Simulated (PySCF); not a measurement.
B(F)(Me)(NHMe) (C2H7BFN), SMILES CNB(C)F.

The structure is a stationary point at B3LYP-D3(BJ)/def2-SVP. The structure was generated by enumeration, and PubChem lists no compound with its InChIKey, so it may never have been made. The values are those of a single conformer.

Two levels are set side by side: PBE/def2-TZVP (PySCF) and B3LYP/def2-TZVP (PySCF). Same geometry, gas phase. Differences are taken from unrounded values.

```tsv
quantity	B3LYP	PBE	PBE minus B3LYP
orbital gap (eV)	7.75	6.18	-1.57
highest occupied level (eV)	-7.30	-6.15	1.15
lowest empty level (eV)	0.45	0.03	-0.43
dipole moment (D)	2.20	2.16	-0.03
mean polarisability (bohr³)	47.8	49.6	1.7
```

PBE's occupied levels lie high since its potential decays too fast outside the molecule; exact exchange lowers them and widens the gap. PBE's more diffuse valence density responds more strongly to a field. Differences between two approximate levels are no errors against the true value.

Rough cost on one machine, each run with all the roots and properties that it gave: B3LYP against PBE within a factor of 2.
